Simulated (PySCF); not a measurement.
NICS in rings of unrelated molecules.

NICS = −σ at a ghost point: NICS(0) at the centroid of the ring atoms, NICS(1) 1 Å to either side along the normal of their mean plane, zz for the tensor component along that normal. Level: GIAO PBE0/pcSseg-1 (PySCF, non-relativistic, gas phase) on the GFN2-xTB geometries, one conformer each. Atom numbers follow the mapped SMILES.

**Question.** Order these rings by mean NICS(1)zz, lowest (most negative) first (ppm).
A. ring C2–C3–C4–C5–C7 in `[NH2:1][C@@H:2]1[CH2:3][CH2:4][C@H:5]([SH:6])[CH2:7]1`
B. ring Si7–C8–C9–C10 in `[F:1][CH:2]([F:3])[O:4][CH2:5][O:6][SiH:7]1[CH2:8][CH2:9][CH2:10]1`
C. ring C3–C4–C5–C6–C7–C8 in `[CH3:1][S:2][c:3]1[cH:4][cH:5][cH:6][cH:7][c:8]1[F:9]`
D. ring C3–P4–C5–S6–C7 in `[CH:1]#[C:2][c:3]1[p:4][cH:5][s:6][c:7]1[C:8]([CH3:9])=[O:10]`
E. ring C3–Si8–C9 in `[CH2:1]=[CH:2][C@@:3]1([S:4]([CH3:5])(=[O:6])=[O:7])[SiH2:8][C@H:9]1[CH3:10]`

**Answer.** C (-26.5), D (-22.4), E (-19.1), A (-1.8), B (3.4).

| SMILES | ring | NICS(0) | NICS(1) | NICS(1)zz | HOMA | rms pucker (Å) | ring atoms with four or more neighbours |
| --- | --- | --- | --- | --- | --- | --- | --- |
| CSc1ccccc1F | 6-membered carbocycle; formal bonds all aromatic | -9.9 | -11.0 | -26.5 | 0.99 | 0.00 | 0 |
| C#Cc1pcsc1C(C)=O | 5-membered ring with P and S; formal bonds all aromatic | -10.7 | -10.7 | -22.4 | 0.75 | 0.00 | 0 |
| C=C[C@@]1(S(C)(=O)=O)[SiH2][C@H]1C | 3-membered ring with Si; formal bonds all single | -27.6 | -8.1 | -19.1 | – | 0.00 | 3 |
| N[C@@H]1CC[C@H](S)C1 | 5-membered carbocycle; formal bonds all single | -5.0 | -3.8 | -1.8 | – | 0.18 | 5 |
| FC(F)OCO[SiH]1CCC1 | 4-membered ring with Si; formal bonds all single | -0.1 | -1.2 | 3.4 | – | 0.10 | 4 |

NICS(0) gives another order. The isotropic NICS(1) gives the same order. HOMA uses Krygowski's 1993 parameters; it is left out where a ring has a four-coordinate atom, a triple bond, no multiple bond or a kind of bond without parameters. NICS(1) and NICS(1)zz are means over the two faces.

Run times: 5 timed runs behind this (PBE0/pcSseg-1 NMR shielding; inputs of 15 to 22 atoms) took 42 s to 1.9 min of wall time each (median 69 s), on one thread of Arm Neoverse N1 or Intel Xeon Platinum 8259CL (where recorded). Some machines were shared, so the times are rough.
